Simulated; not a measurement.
One start relaxed at several levels (unnamed code in def2-TZVP with def2 ECPs; no orbitals frozen; the program runs unrestricted): OsH4, multiplicity 3.

```xyz
5

Os     0.0364     0.0429    -0.0160
H      1.7657    -0.0245     0.0544
H     -0.0131     1.7220    -0.0227
H     -1.7719     0.0014    -0.0350
H     -0.0171    -1.7418     0.0193
```
Charge 0, spin multiplicity 3.

CCSD(T) started from a stationary point reached with PBE0/def2-TZVP with def2 ECPs. Bonds are judged by distance (1.2 times the sum of covalent radii, 1.32 for bridging hydrogen, 1.5 where pieces are held stiffly; atoms across a flat four-ring of two O, N, S or halogen bridges, and doubly bridged s-block atoms, are not joined).

The multiplicity alone is fixed; the levels may sit in different spatial states.

```
level          first stationary point  lowering from it (kcal/mol)                                                   final structure  point group  Os–H bonds (Å)  lowest mode (cm⁻¹)  rough cost (core-s, shared machine)
------------  -----------------------  ---------------------------  ----------------------------------------------------------------  -----------  --------------  ------------------  -----------------------------------
PBE                           minimum                          0.0  same bonds, four-coordinate with largest angles of 140° and 123°           Cs  1.590 to 1.665                 143                                  100
r2SCAN                        minimum                          0.0  same bonds, four-coordinate with largest angles of 142° and 123°           Cs  1.582 to 1.660                 119                                  200
B3LYP (VWN5)                  minimum                          0.0  same bonds, four-coordinate with largest angles of 141° and 124°           Cs  1.590 to 1.668                 154                                  100
PBE0                          minimum                          0.0  same bonds, four-coordinate with largest angles of 142° and 122°           Cs  1.579 to 1.660                 236                                  100
CCSD(T)       not tested (no Hessian)                          0.0  same bonds, four-coordinate with largest angles of 143° and 124°           Cs  1.583 to 1.662                   -      1000 (from a pre-relaxed start)
```

Spin–orbit coupling is left out, which matters for heavy atoms.
PBE: At this level the state lies 23.0 kcal/mol above the end found at multiplicity 1.
PBE, r2SCAN, B3LYP (VWN5), PBE0: At the end point <S²> = 2.01.
r2SCAN: At this level the state lies 19.1 kcal/mol above the end found at multiplicity 1.
B3LYP (VWN5): At this level the state lies 20.3 kcal/mol above the end found at multiplicity 1.
PBE0: At this level the state lies 19.5 kcal/mol above the end found at multiplicity 1.
CCSD(T): At this level the state lies 19.9 kcal/mol above the end found at multiplicity 1.
CCSD(T): At the end point <S²> of the reference = 2.06.
CCSD(T): Frozen orbitals beyond the core potentials: 0.
